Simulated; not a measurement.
Values are calculated unless marked as measured or tabulated.
Pu, 94 electrons, occupied as [Rn] 5f6 7s2 (the NIST ground configuration). Code: a radial shooting solver on a logarithmic mesh with Libxc functionals. Model: scalar-relativistic Kohn-Sham, PBE, spin-unpolarised, spherical densities, point nucleus.

Radial electron density D(r) = 4 pi r^2 rho(r):

r (bohr)  D(r) (e/bohr)
0.003386          93.01
0.004738          117.0
0.00663           133.6
0.009352          135.6
0.01309           124.9
0.01831           120.7
0.02562           145.3
0.03586           181.4
0.05018           175.8
0.07021           147.4
0.09825           170.4
0.1375            164.8
0.1924            112.2
0.2692            129.7
0.3767            93.47
0.5272            45.93
0.7377            38.05
1.032             21.12
1.445             11.82
2.038             5.325
2.851             1.717
3.99             0.7391
5.583            0.2670
7.813           0.04218
10.93          0.002121

D(r) has 4 maxima, at r = 0.00816, 0.0411, 0.115, 0.282 bohr, and minima at 0.0166, 0.0725, 0.202 bohr, inside which lie 1.83, 10.82, 30.12 electrons.

Run time: the run behind this took 0.24 s of wall time on one thread (processor not recorded).
